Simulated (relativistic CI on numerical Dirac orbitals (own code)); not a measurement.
# Electric-dipole transitions in Bk IV

Method of calculation: Dirac-Coulomb-Breit CI, orbitals from a KLI potential per configuration, model QED (radiative potential, 1s self-energy scaled to tabulated hydrogen-like ionisation energies), valence Slater integrals scaled by 0.85, P86 correlation estimate, and configurations built on the next ion tied to the tabulated ionisation energy (semi-empirical) (own radial code, finite nucleus).

Configurations in the expansion (outside the closed core [Xe] 4f14 5d10 6s2): 5f8.6p6, 5f7.6p6.6d, 5f7.6p6.7s, 5f7.6p6.7p, 5f7.6p6.8s, 5f10.6p4, 5f9.6p5. Levels of other configurations are missing.

| λ vac (Å) | Lower | Upper | A (s⁻¹) | log gf | S velocity/length |
| --- | --- | --- | --- | --- | --- |
| 1252.2 | 5f8.6p6 7F_6 [1] | 5f7.6p6.6d 7I°_7 [296] | 9.02e+06 | -1.50 | 0.76 |
| 1283.6 | 5f8.6p6 7F_6 [1] | 5f7.6p6.6d 7I°_5 [284] | 3.03e+07 | -1.08 | 0.76 |
| 1301.9 | 5f8.6p6 7F_6 [1] | 5f7.6p6.6d 7F°_5 [275] | 5.88e+06 | -1.78 | 0.93 |
| 1313.1 | 5f8.6p6 7F_6 [1] | 5f7.6p6.6d 7H°_7 [265] | 4.51e+06 | -1.76 | 0.83 |
| 1350.3 | 5f8.6p6 7F_4 [2] | 5f7.6p6.6d 7F°_4 [286] | 1.16e+07 | -1.55 | 0.98 |
| 1363.7 | 5f8.6p6 7F_5 [3] | 5f7.6p6.6d 7F°_4 [286] | 1.42e+07 | -1.45 | 0.74 |
| 1394.6 | 5f8.6p6 7F_6 [1] | 5f7.6p6.6d 7K°_5 [236] | 1.09e+07 | -1.46 | 0.90 |
| 1432.7 | 5f8.6p6 7F_2 [5] | 5f7.6p6.6d 5F°_2 [279] | 1.63e+07 | -1.60 | 0.90 |
| 1466.5 | 5f8.6p6 7F_3 [4] | 5f7.6p6.6d 7D°_3 [261] | 1.22e+07 | -1.56 | 0.96 |
| 1473.0 | 5f8.6p6 7F_6 [1] | 5f7.6p6.6d 7G°_5 [211] | 1.30e+07 | -1.33 | 1.03 |
| 1643.3 | 5f8.6p6 7F_6 [1] | 5f7.6p6.6d 7D°_5 [176] | 4.24e+07 | -0.72 | 1.38 |
| 1662.6 | 5f8.6p6 7F_5 [3] | 5f7.6p6.6d 7D°_4 [196] | 8.25e+06 | -1.51 | 1.47 |
| 1752.2 | 5f8.6p6 7F_4 [2] | 5f7.6p6.6d 7D°_3 [179] | 1.75e+07 | -1.25 | 1.29 |
| 1785.4 | 5f8.6p6 7F_4 [2] | 5f7.6p6.6d 7D°_4 [172] | 1.39e+07 | -1.22 | 1.34 |
| 1786.8 | 5f8.6p6 7F_5 [3] | 5f7.6p6.6d 7D°_5 [176] | 9.03e+06 | -1.32 | 1.23 |
| 1809.0 | 5f8.6p6 7F_5 [3] | 5f7.6p6.6d 7D°_4 [172] | 1.89e+07 | -1.08 | 1.54 |
| 1831.3 | 5f8.6p6 7F_3 [4] | 5f7.6p6.6d 7D°_2 [182] | 1.53e+07 | -1.42 | 1.43 |
| 1843.6 | 5f8.6p6 7F_2 [5] | 5f7.6p6.6d 7D°_2 [182] | 2.13e+07 | -1.27 | 1.41 |
| 1857.5 | 5f8.6p6 7F_3 [4] | 5f7.6p6.6d 7D°_3 [179] | 1.57e+07 | -1.24 | 1.45 |
| 1864.3 | 5f8.6p6 7F_1 [6] | 5f7.6p6.6d 7D°_1 [188] | 2.35e+07 | -1.43 | 1.43 |

Terms are leading LS components. Brackets give the number of a level in order of energy, since labels repeat. The list gives strong lines, with weight on those to low levels, without configurations that were not tied to measured data, among the lowest 300 of 9322 levels, so that lines to higher ones, which can be the strongest, are missing, and without lines across small gaps between configurations, and without 31 lines that miss the measured interval by over 3.5 %, start from a term whose rates miss tabulated ones by over 60 %, have gauges far apart or, lacking measured levels, span too small a gap for the errors found; lines with a level outside our table were not tested and can miss by more. Levels whose partners in the same complex of configurations lie outside the list can be far off, and so can their lines. Rates are taken at the computed energies, electric ones in the length gauge. A velocity-to-length ratio far from 1 marks an uncertain rate.

Configurations that consist of the next ion and one excited electron were tied to the tabulated ionisation energy; Rydberg ones are usually within 1,000 to 3,000 cm⁻¹ and the lowest ones within about 6,000 (9,000 in d shells), while levels on excited terms of the next ion carry the error of that term, and the other configurations can be misplaced by 10,000 cm⁻¹ or more. Rates follow the energies as ν³ (E1, M1) or ν⁵ (E2), so rates, branching and lifetimes can be off by large factors. The fine structure of a lone outer electron comes out too small, for d and f at times inverted, and misplaced configurations move strength between like terms.

LS names give the leading component of a level, which can be under half, so a name can repeat, a term be missing and a line seem to break the LS rules.

The calculation behind this took 25 s of wall time on one thread (processor not recorded).
